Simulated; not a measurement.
Valence configurations of Ac I (all share [Rn]). All-electron calculation, scalar-relativistic Kohn-Sham, SCAN, spin-polarised, spherical densities, finite nucleus; open shells are filled with parallel spins first (spin-orbit coupling, left out, can overturn this in heavy ions); meta-GGA in the generalised Kohn-Sham scheme; Fermi nuclear charge, rms radius 5.6697 fm. Program: a radial shooting solver on a logarithmic mesh with Libxc functionals. Energies are relative to 6d1 7s2; eigenvalues in eV for spin up.

6d1 7s2: E (eV) 0.000; moment (Bohr magnetons) 1; e(6d) -2.527; e(7s) -4.400
5f2 6d1: E (eV) 8.774; moment (Bohr magnetons) 3; e(5f) -0.322; e(6d) -3.638
5f1 6d1 7s1: E (eV) 3.510; moment (Bohr magnetons) 3; e(5f) -0.226; e(6d) -3.564; e(7s) -5.771
6d1 7s1 7p1: E (eV) 1.821; moment (Bohr magnetons) 3; e(6d) -3.626; e(7p) -1.988; e(7s) -5.397
5f3: E (eV) 12.119; moment (Bohr magnetons) 3; e(5f) -0.394
6d2 7s1: E (eV) 0.466; moment (Bohr magnetons) 3; e(6d) -2.236; e(7s) -4.408

NIST lists [Rn] 6d1 7s2 as the ground configuration; this level of theory agrees among the configurations tried. The energies are those of spherical high-spin densities, not of single terms. No valid solution was reached for [Rn] 5f1 7s2; [Rn] 7s2 7p1; [Rn] 6d1 7s1.5 7p0.5; [Rn] 5f0.5 6d0.5 7s2.

Run times: 10 timed runs behind this (4 unconverged or failed) lasted 0.46 to 4.6 s of wall time each (median 1.1 s), on one thread of Arm Neoverse N1. The hosts were shared with other jobs.
